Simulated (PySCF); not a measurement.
Species: C2H8ClSi4 (doublet state).
Z-matrix (Å and degrees, GFN2-xTB geometry), rows numbered from 1:
```
C 
C   1  1.2821
Si  2  1.9465  1  125.60
Si  3  2.3762  2  109.03  1  -128.31
Si  4  2.3635  3   89.62  2  -103.31
Si  5  2.3672  4   90.34  3    -6.02
Cl  6  2.0632  3  111.38  2  -144.00
H   1  1.0680  2  135.30  3    -0.27
H   2  1.0815  1  122.34  3  -179.48
H   3  1.4730  2  105.26  1     3.23
H   4  1.4693  3  116.14  2    16.69
H   4  1.4693  3  116.61  2   138.00
H   5  1.4673  4  117.66  3  -127.47
H   5  1.4697  4  114.65  3   110.71
H   6  1.4679  3  121.15  2   -24.27
```

The hyperfine couplings belong to this conformer and change with its torsions.

The species is `C(=[C]/[H])/[Si@H]1[Si@@H]([SiH2][SiH2]1)Cl` [radical].

Level of theory: UKS B3LYP, pcH-1 on C Cl H Si, non-relativistic, mean-field spin-orbit, GIAO in PySCF. One conformer (not necessarily the lowest) at the GFN2-xTB geometry, without solvent, vibrations or thermal averaging. The geometry wasn't refined by DFT: couplings that depend on bond lengths, twists or pyramidal angles can differ widely from those at the functional's own minimum. No stability test was run, so a lower SCF solution isn't excluded.

(1) Predict the first-order ENDOR lines of C1, C2, H9, H8, H14, H10, H12, Si3, Si5 and Si6 under fast tumbling at B = 3344.0 mT (W band).

(2) Which pairs are centred on the nuclear Larmor frequency, and which on half the coupling?

Answers

(1) ν± = |νn ± a/2|, one line for each electron-spin manifold; νn = |g_N| × 7.62259 MHz/T × B.

```csv
nuclei,isotope,g_N,νn (MHz),a_iso (MHz),lower line (MHz),upper line (MHz)
C1,13C,1.4048,35.81,302.56,115.47,187.09
C2,13C,1.4048,35.81,-29.05,21.28,50.34
H9,1H,5.5857,142.38,140.54,72.11,212.65
H8,1H,5.5857,142.38,62.71,111.02,173.73
H14,1H,5.5857,142.38,5.01,139.87,144.89
H10,1H,5.5857,142.38,-4.65,140.06,144.70
H12,1H,5.5857,142.38,4.24,140.26,144.50
Si3,29Si,-1.1106,28.31,-119.10,31.24,87.86
Si5,29Si,-1.1106,28.31,-8.81,23.90,32.71
Si6,29Si,-1.1106,28.31,-2.47,27.07,29.55
```

The rows for 13C and 29Si, of low natural abundance, apply to labelled samples.

(2) Centred on νn, since |a| < 2νn: C2, H9, H8, H14, H10, H12, Si5 and Si6. Centred on |a|/2 and split by 2νn: C1 and Si3.

Couplings of abundant isotopes left out: Cl7 (1.4 MHz) and H15 (-1.1 MHz).

The Mulliken spin populations are largest on C1 (+0.95), C2 (-0.16) and Si3 (+0.12). C1 is the only atom above +0.15.

Time and hardware: the PySCF run behind this (15 atoms in its input) took 2.5 min on one thread of Arm Neoverse V2, with a peak memory of 1.2 GiB. The host was shared with other jobs, which can slow a run.
